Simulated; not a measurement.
Reactions of C2H7ClOSi, SMILES `OC(Cl)C[SiH3]`.

Gas-phase electronic energies from the program, PBE0-D4/def2-TZVP geometries. CBS: MP2 limit from def2 TZ/QZ plus the TZ coupled-cluster correction, frozen cores. This one scheme is used for every species. Functionals use def2-TZVPP. For Se outer-core shells are correlated without core-valence functions, which leaves a few kJ/mol of doubt a bond. Scalar relativity is left out up to krypton. Each species was taken in one conformer, which may not be the lowest.

```csv
reaction,B2PLYP (kJ/mol),ωB97X-V (kJ/mol),PBE0-D4 (kJ/mol),HF/CBS(def2) (kJ/mol)
`OC(Cl)C[SiH3]` + `O[SiH2][SeH]` → `O[SiH2][Se][SiH3]` + `CC(O)Cl`,-74,-72,-77,-78
`OC(Cl)C[SiH3]` → `OC[SiH2]CCl`,19,20,19,21
`OC(Cl)C[SiH3]` → `CC(Cl)[SiH2]O`,-154,-147,-144,-161
`OC(Cl)C[SiH3]` + H₂ → `OCC[SiH3]` + HCl,-57,-52,-52,-79
```

**Question.** Give the CCSD(T)/CBS values in the same order. (Best estimate.)

**Answer.** The calculation gave: -75, 19, -156, -53 kJ/mol.

Largest T1 diagnostic: 0.011, for `OC(Cl)C[SiH3]`.

Wall times of runs on species here (2 to 12 atoms): PBE0-D4/def2-TZVPP single point (9 runs), 0.05 to 5.5 s each; PBE0-D4/def2-TZVP vibrational analysis (8 runs), 0.15 s to 3.5 min each. They ran on 2 to 4 threads of various Arm Neoverse and Intel Xeon processors (where recorded). Some hosts were shared, and the program was a development build.
